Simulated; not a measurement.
Basis-set extrapolation for CH3AlOS (`[AlH2][O]C=S`) (PBE0-D4/def2-TZVP geometry, frozen core). Multiplicity 1, RHF reference.

```
                      def2-TZVPP   def2-QZVPP
                 HF  -754.013432  -754.037601
    MP2 correlation    -0.638647    -0.688707
CCSD(T) correlation    -0.700441      not run
```

Energies in hartree. Use E(X) = E(∞) + A·exp(−7.88·√X) for Hartree–Fock and E(X) = E(∞) + B·X^(−2.97) for correlation, with X = 3 and 4, and add CCSD(T) minus MP2 of the smaller set to the MP2 limit.

**Question.** What is the CCSD(T) energy at the basis-set limit?

**Answer.** HF limit: -754.037601 + (-0.024169) × 0.13774 = -754.04093. MP2 limit: -0.688707 + (-0.050060) × 0.74074 = -0.72579. Higher-order term: -0.700441 − (-0.638647) = -0.06179. Total: -754.82851 hartree, 301.0 kJ/mol below CCSD(T)/def2-TZVPP.

Wall times of runs on this molecule (7 atoms): PBE0-D4/def2-TZVPP single point, 1.1 s; PBE0-D4/def2-TZVP vibrational analysis, 33 s. They ran on 2 threads of AMD EPYC 9R45. The hosts were shared, and the program was a development build.
